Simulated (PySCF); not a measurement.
SMILES [SiH3]C(B(C)C)=C=C[SiH3], C5H13BSi2

Geometry (Å), atoms numbered from 1 in this order:
```xyz
21

C    -1.3121   -0.2836   -2.4391
B    -1.5152    0.5065   -1.0979
C    -2.6433    1.5985   -0.9699
C    -0.5925    0.2417    0.1498
Si   -0.7187    1.2272    1.7446
C     0.3129   -0.7121    0.0859
C     1.2366   -1.6342   -0.0032
Si    2.9439   -1.2299   -0.6495
H    -2.2772   -0.6444   -2.8321
H    -0.5999   -1.1201   -2.3956
H    -0.9463    0.4362   -3.1952
H    -3.3863    1.2553   -0.2261
H    -3.1798    1.8100   -1.9060
H    -2.2484    2.5477   -0.5680
H    -0.4921    2.6809    1.4767
H    -2.0832    1.0815    2.3391
H     0.2975    0.7483    2.7276
H     0.9912   -2.6586    0.3047
H     3.9767   -1.4613    0.4065
H     2.9716    0.2009   -1.0690
H     3.2761   -2.1036   -1.8162
```

Method: PySCF 2.14.0, TDDFT CAM-B3LYP/aug-cc-pVDZ circular dichroism and optical rotation, one conformer, IEF-PCM water (non-equilibrium linear response, no local-field factor). Geometry: PBE0-D3(BJ)/def2-SVP.

No stereocentre is labelled: unless the shape is locked (an allene, a helicene, a hindered biaryl), the mirror image is equally populated and a measured rotation or CD is zero.

Problem. Draw the ECD and absorption spectra from the lowest 12 states, each a Gaussian of half-width 0.35 eV at 1/e height.

Solution. 
| E (eV) | λ (nm) | Δε (L mol⁻¹ cm⁻¹) | ε (L mol⁻¹ cm⁻¹) |
| --- | --- | --- | --- |
| 4.08 | 304 | +0.06 | 7.94 |
| 4.23 | 293 | +0.16 | 22.5 |
| 4.38 | 283 | +0.31 | 44.1 |
| 4.53 | 274 | +0.42 | 60.1 |
| 4.68 | 265 | +0.39 | 59.3 |
| 4.83 | 257 | +0.26 | 67.4 |
| 4.98 | 249 | +0.19 | 234 |
| 5.13 | 242 | +0.40 | 1070 |
| 5.28 | 235 | +1.30 | 3610 |
| 5.43 | 228 | +3.27 | 8500 |
| 5.58 | 222 | +6.16 | 13900 |
| 5.73 | 216 | +9.17 | 16000 |
| 5.88 | 211 | +11.39 | 14300 |
| 6.03 | 206 | +11.51 | 14200 |
| 6.18 | 201 | +6.59 | 21900 |
| 6.33 | 196 | -5.34 | 35400 |
| 6.48 | 191 | -18.55 | 43800 |
| 6.63 | 187 | -22.29 | 38400 |
| 6.78 | 183 | -15.06 | 23800 |
| 6.93 | 179 | -6.79 | 11100 |
| 7.08 | 175 | -5.11 | 5270 |

Δε uses R in velocity form, ε uses f in length form. Only the states computed contribute, so the short-wavelength end is incomplete.

The PySCF run behind this (21 atoms in its input) took 5 min on one thread of Arm Neoverse V1, with a peak memory of 1.6 GiB. The host was shared with other jobs, which can slow a run.
